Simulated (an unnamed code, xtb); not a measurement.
# C2H3ClF2Si: where a starting geometry ends

The starting geometry of this gas-phase singlet has its atoms placed at random.

```yaml
atoms:
  - { symbol: C, position_ang: [2.2758, 0.1728, 0.0543] }
  - { symbol: C, position_ang: [-0.3033, -0.7351, 0.5173] }
  - { symbol: Cl, position_ang: [-1.8978, 0.2078, 0.5167] }
  - { symbol: F, position_ang: [0.8876, -0.2497, -1.1261] }
  - { symbol: F, position_ang: [-1.6162, 0.0348, -1.0962] }
  - { symbol: Si, position_ang: [-0.1000, 1.1109, -0.9338] }
  - { symbol: H, position_ang: [0.3967, 0.5532, -2.0540] }
  - { symbol: H, position_ang: [0.4910, -0.5051, 1.1912] }
  - { symbol: H, position_ang: [-0.1478, 1.8260, 0.5403] }
```

Problem. One run relaxed it with r2SCAN-D4/def2-SVP. What is a likely outcome?

Solution. It ends as a structure given below by its coordinates. Distances that change by over a tenth: Cl3–Si6 (2.48 → 3.35 Å), F5–Si6 (1.87 → 1.62 Å), Si6–H7 (1.35 → 1.48 Å). Contacts that open: C2–H8 (1.07 → 2.18 Å), Cl3–F5 (1.65 → 3.87 Å), F4–Si6 (1.69 → 2.67 Å). Contacts that close: C1–C2 (2.77 → 1.44 Å), C1–F4 (1.87 → 1.39 Å), C1–Si6 (2.74 → 1.94 Å), C1–H8 (2.22 → 1.11 Å).

The energy falls by 19.64 eV over 25 steps:

```
step  E − E(last) (eV)
   1            19.639
   4             8.605
   6             5.768
   9             3.219
  12             0.648
  14             0.329
  17             0.009
  20             0.001
  22             0.000
  25             0.000
```

Final geometry (Å):

| atom | x (Å) | y (Å) | z (Å) |
| --- | --- | --- | --- |
| C | 0.5166 | -0.4199 | 0.0652 |
| C | -0.6167 | -1.1227 | 0.6091 |
| Cl | -1.3240 | -0.1692 | 1.8707 |
| F | 1.2620 | -1.2042 | -0.8041 |
| F | -1.3778 | 0.6059 | -1.9226 |
| Si | -0.1266 | 1.0689 | -1.0083 |
| H | 1.0140 | 1.4231 | -1.8867 |
| H | 1.2017 | 0.0749 | 0.7901 |
| H | -0.5630 | 2.1588 | -0.1037 |

From the same start GFN2-xTB ends elsewhere, at `F[SiH2]/C(F)=C\Cl`.

From so rough a start the end depends on the optimiser's path, so another program may land elsewhere. The end wasn't checked by frequencies. Run with the unnamed code, 32 s on 2 threads of Intel(R) Xeon(R) 6975P-C (Granite Rapids) (shared host).
